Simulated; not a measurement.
Br I, configuration [Ar] 3d10 4s2 4p5 (the NIST ground configuration).

All-electron calculation, Dirac Kohn-Sham, PBE, spin-unpolarised, spherical densities, finite nucleus; open shells fill j = l - 1/2 first; Fermi nuclear charge, rms radius 4.1629 fm. Program: a radial shooting solver on a logarithmic mesh with Libxc functionals.

Energy parts (eV):
| part | energy |
|---|---|
| total | -70928.563 |
| kinetic | 72730.957 |
| electron-nucleus | -171313.773 |
| Hartree | 30163.206 |
| exchange-correlation | -2508.953 |

Orbitals (lengths in bohr, moments of r in powers of bohr; r(max) is where P^2 peaks; r(90%) holds 90 % of the orbital's charge):
orbital  occ.  eigenvalue (eV)     <r^2>   r(max)       <r^4>  r(90%)
1s1/2       2        -13313.18  0.002461  0.02791  0.00001561  0.0764
2s1/2       2        -1732.181   0.04230   0.1593    0.003100   0.293
2p1/2       2        -1559.824   0.03252   0.1252    0.002134   0.266
2p3/2       4        -1512.321   0.03396   0.1285    0.002308   0.272
3s1/2       2        -237.9172    0.3498   0.4842      0.1945   0.821
3p1/2       2        -177.9931    0.3637   0.4755      0.2245   0.851
3p3/2       4        -171.1592    0.3773   0.4841      0.2416   0.867
3d3/2       4         -67.2838    0.4292   0.4295      0.4034   0.969
3d5/2       6         -66.1989    0.4352   0.4322      0.4148   0.976
4s1/2       2         -20.0968     3.224    1.420       16.99    2.50
4p1/2       2          -8.1702     5.077    1.647       47.54    3.21
4p3/2       3          -7.6751     5.328    1.681       52.61    3.30

The highest occupied level is 4p3/2 at -7.675 eV. For comparison, the ionisation energy in NIST's Atomic Spectra Database is 11.814 eV (measured). In exact Kohn-Sham theory the highest level is minus the ionisation energy, but local and semilocal functionals leave it too shallow, through self-interaction and a potential that decays too fast; potentials with the right tail come closer. The electron density at the nucleus is 4.437e+04 e/bohr^3.

Beside tabulated values, note that spin-unpolarised runs miss the spin-polarisation part of the exchange energy of open shells.

Timing: the run behind this took 3.6 s on one thread (processor not recorded).
